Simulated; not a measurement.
The nobelium ion No8+, 94 electrons, occupied as [Rn] 5f8.

All-electron calculation, scalar-relativistic Kohn-Sham, BLYP, spin-polarised, spherical densities, finite nucleus; open shells are filled with parallel spins first (spin-orbit coupling, left out, can overturn this in heavy ions); Fermi nuclear charge, rms radius 5.9 fm (estimated from 0.836 A^(1/3) + 0.57 fm). Program: a radial shooting solver on a logarithmic mesh with Libxc functionals.

Energy parts (hartree):
total: -36526.2587
kinetic: 45145.1347
electron-nucleus: -94021.4185
Hartree: 12917.4582
exchange-correlation: -567.4332

Orbitals (lengths in bohr, moments of r in powers of bohr; r(max) is where P^2 peaks):
| orbital | occ. | eigenvalue (hartree) | <r^4> | <r^2> | r(max) |
|---|---|---|---|---|---|
| 1s down | 1 | -5515.628 | 1.106e-07 | 0.0001927 | 0.006633 |
| 1s up | 1 | -5515.628 | 1.106e-07 | 0.0001927 | 0.006633 |
| 2s up | 1 | -1078.801 | 0.00001432 | 0.002838 | 0.04084 |
| 2s down | 1 | -1078.799 | 0.00001432 | 0.002838 | 0.04084 |
| 2p up | 3 | -859.9071 | 0.00001473 | 0.002706 | 0.03612 |
| 2p down | 3 | -859.9053 | 0.00001473 | 0.002706 | 0.03612 |
| 3s up | 1 | -284.8365 | 0.0005038 | 0.01824 | 0.1166 |
| 3s down | 1 | -284.7926 | 0.0005037 | 0.01824 | 0.1166 |
| 3p up | 3 | -225.4572 | 0.0006587 | 0.02052 | 0.1221 |
| 3p down | 3 | -225.4099 | 0.0006585 | 0.02051 | 0.1221 |
| 3d up | 5 | -181.9515 | 0.0005177 | 0.01727 | 0.1004 |
| 3d down | 5 | -181.9138 | 0.0005175 | 0.01727 | 0.1004 |
| 4s up | 1 | -80.40559 | 0.009672 | 0.08238 | 0.2584 |
| 4s down | 1 | -80.37779 | 0.009673 | 0.08240 | 0.2584 |
| 4p up | 3 | -61.08720 | 0.01430 | 0.09935 | 0.2815 |
| 4p down | 3 | -61.06419 | 0.01428 | 0.09934 | 0.2815 |
| 4d up | 5 | -44.50966 | 0.01749 | 0.1073 | 0.2838 |
| 4d down | 5 | -44.48355 | 0.01746 | 0.1072 | 0.2839 |
| 4f up | 7 | -27.97953 | 0.01730 | 0.1004 | 0.2418 |
| 4f down | 7 | -27.93773 | 0.01724 | 0.1003 | 0.2419 |
| 5s up | 1 | -22.53155 | 0.1520 | 0.3308 | 0.5233 |
| 5s down | 1 | -22.40329 | 0.1508 | 0.3295 | 0.5225 |
| 5p up | 3 | -16.26071 | 0.2566 | 0.4267 | 0.5872 |
| 5p down | 3 | -16.10176 | 0.2551 | 0.4252 | 0.5861 |
| 5d up | 5 | -10.45503 | 0.4561 | 0.5576 | 0.6504 |
| 5d down | 5 | -10.28020 | 0.4570 | 0.5571 | 0.6489 |
| 6s up | 1 | -6.84040 | 2.613 | 1.376 | 1.054 |
| 6s down | 1 | -6.71326 | 2.695 | 1.396 | 1.058 |
| 6p up | 3 | -5.07751 | 5.212 | 1.935 | 1.237 |
| 5f up | 7 | -5.00711 | 1.319 | 0.8947 | 0.7517 |
| 6p down | 3 | -4.98886 | 5.424 | 1.974 | 1.245 |
| 5f down | 1 | -4.83951 | 1.387 | 0.9121 | 0.7512 |

The highest occupied level is 5f down at -131.69 eV. The electron density at the nucleus is 1.637e+07 e/bohr^3 (large components only). The spin density at the nucleus is -32.8 e/bohr^3 (1s 0.1, 2s -7.3, 3s -49.4, 4s 45.5, 5s -146.7, 6s 124.9). Summed over all electrons, <r^2> = 34.06 bohr^2, which gives a Langevin (diamagnetic) susceptibility term of -27 x 10^-6 cm^3/mol. For comparison, the ionisation energy in NIST's Atomic Spectra Database is 140 eV (theoretical). In exact Kohn-Sham theory the highest level is minus the ionisation energy, but local and semilocal functionals leave it too shallow, through self-interaction and a potential that decays too fast; potentials with the right tail come closer. Spin moment in Bohr magnetons: 6.

Cost: the calculation behind this needed 0.42 s of wall time on one thread (processor not recorded).
